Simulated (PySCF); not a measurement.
F2GaHSe. Atoms are numbered in the order given.

```xyz
5

Ga     0.0023    -0.7597     0.0000
F      1.4585    -1.7247     0.0000
F     -1.4899    -1.6714     0.0000
Se     0.0483     1.5452     0.0000
H     -1.4290     1.5783     0.0000
```

Geometry: B3LYP-D3(BJ)/def2-SVP. Other conformers were not sampled.

Level of theory: B3LYP/def2-TZVPD run with PySCF.

Mulliken values depend strongly on the basis, most of all with diffuse functions as here. ESP charges are fitted to the potential on shells at 1.4 to 2.0 van der Waals radii. Atomic charges (e):

| atom | Mulliken | ESP fit | IAO | meta-Löwdin |
|---|---|---|---|---|
| Ga1 | 0.72 | 0.78 | 1.12 | 1.05 |
| F2 | -0.30 | -0.34 | -0.52 | -0.50 |
| F3 | -0.31 | -0.37 | -0.52 | -0.50 |
| Se4 | -0.27 | -0.18 | -0.16 | -0.14 |
| H5 | 0.16 | 0.11 | 0.08 | 0.09 |
